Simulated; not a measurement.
`[NH2][Cd][SH]` + `CCB(O)CC` → `C[CH2][Cd][NH2]` + `CCB(O)S`  (redistribution)

Computed with an electronic-structure code on PBE0-D4/def2-TZVP structures; ΔE is electronic, products minus reactants. CCSD(T)/CBS adds triple-zeta CCSD(T) − MP2 to the extrapolated MP2 energy (def2 sets, frozen cores). def2 core potentials past Kr. For Cd outer-core shells are correlated without core-valence functions, which leaves a few kJ/mol of doubt a bond. One conformer a species, not always the lowest.

```tsv
species	CCSD(T)/CBS(def2) energy (Eh)
`[NH2][Cd][SH]`	-622.02217
`CCB(O)CC`	-258.87610
`C[CH2][Cd][NH2]`	-302.72102
`CCB(O)S`	-578.15903
```

(1) Work out ΔE.

Largest T1 diagnostic among the species: 0.014.

Answers

(1) ΔE = (-302.72102) + (-578.15903) − (-622.02217) − (-258.87610) = 0.01822 Eh = +11.4 kcal/mol.

Leaving LDA and LC-ωPBE aside and taking each functional with its dispersion term where it has one, the values, not all of them listed here, spread over 4.4 kcal/mol, from revPBE-D4 to BHLYP-D4. From PBE to PBE0 (25 % exact exchange), in def2-TZVPP and without D4, ΔE moves by +1.9 kcal/mol. In def2-TZVPP, CCSD(T) changes the Hartree–Fock value by −6.6 kcal/mol (the triples alone add −1.1 kcal/mol) and MP2 changes it by −8.2 kcal/mol.

Wall times of runs on species here (6 to 17 atoms): revPBE-D4/def2-TZVPP single point (4 runs), 0.9 to 2.3 s each; CCSD(T)/def2-TZVPP single point (4 runs), 41 s to 7.4 min each. They ran on 4 to 8 threads of various Arm Neoverse and Intel Xeon processors. The hosts were shared, and the program was a development build.
